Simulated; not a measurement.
Reactions of `C[NH][Ga]([F])[Cl]`.

Program: an electronic-structure code. Geometries: PBE0-D4/def2-TZVP. ΔE: electronic, gas phase. CCSD(T)/CBS is the MP2 limit (def2-TZVPP, def2-QZVPP) plus CCSD(T) − MP2 in def2-TZVPP, frozen cores. This one scheme is used for every species. DFT in def2-TZVPP. Open shells (•) are unrestricted, without spin–orbit coupling. For Ga outer-core shells are correlated without core-valence functions, which leaves a few kJ/mol of doubt a bond. Scalar relativity is left out up to krypton. One conformer a species, not always the lowest.

```csv
reaction,HF/CBS(def2) (kJ/mol),B2PLYP (kJ/mol),MP2/CBS(def2) (kJ/mol),CCSD/CBS(def2) (kJ/mol),CCSD(T)/CBS(def2) (kJ/mol)
`C[NH][Ga]([F])[Cl]` + `N=C(Cl)CO` → `COCC(=N)Cl` + `[NH2][Ga]([F])[Cl]`,2,13,16,12,14
`C[NH][Ga]([F])[Cl]` + NH₃ → `C[NH][Ga]([NH2])[Cl]` + H–F,63,55,37,41,40
`C[NH][Ga]([F])[Cl]` + ethanol → `CC[O][Ga]([F])[Cl]` + CH₃NH₂,-10,-9,-5,-4,-5
`C[NH][Ga]([F])[Cl]` → `[F][GaH][Cl]` + `C=N`,136,152,179,164,164
`C[NH][Ga]([F])[Cl]` + `[OH][Ga]([Cl])[Cl]` → `C[O][Ga]([Cl])[Cl]` + `[NH2][Ga]([F])[Cl]`,12,18,22,19,19
`C[NH][Ga]([F])[Cl]` + NH₃ → `C[NH][Ga]([NH2])[F]` + HCl,93,84,80,79,79
`C[NH][Ga]([F])[Cl]` → `[F][Ga][Cl]`• + `C[NH]`•,237,342,404,368,376
`C[NH][Ga]([F])[Cl]` + H₂O → `[OH][Ga]([F])[Cl]` + CH₃NH₂,-18,-12,0,-2,-1
`C[NH][Ga]([F])[Cl]` + H₂S → `C[NH][Ga]([SH])[Cl]` + H–F,15,1,-18,-10,-13
```

Largest T1 diagnostic: 0.016, for `[F][Ga][Cl]`•.

Wall times of runs on species here (2 to 12 atoms): PBE0-D4/def2-TZVPP single point (22 runs), 0.15 to 14 s each on 2 to 4 threads, plus one NVIDIA H100 GPU for one of the runs; PBE0-D4/def2-TZVP vibrational analysis (22 runs), 0.8 s to 6.8 min each on 2 to 4 threads, plus one NVIDIA H100 GPU for one of the runs. They ran on various AMD EPYC, Arm Neoverse and Intel Xeon processors (where recorded). Some hosts and some GPUs were shared, and the program was a development build.
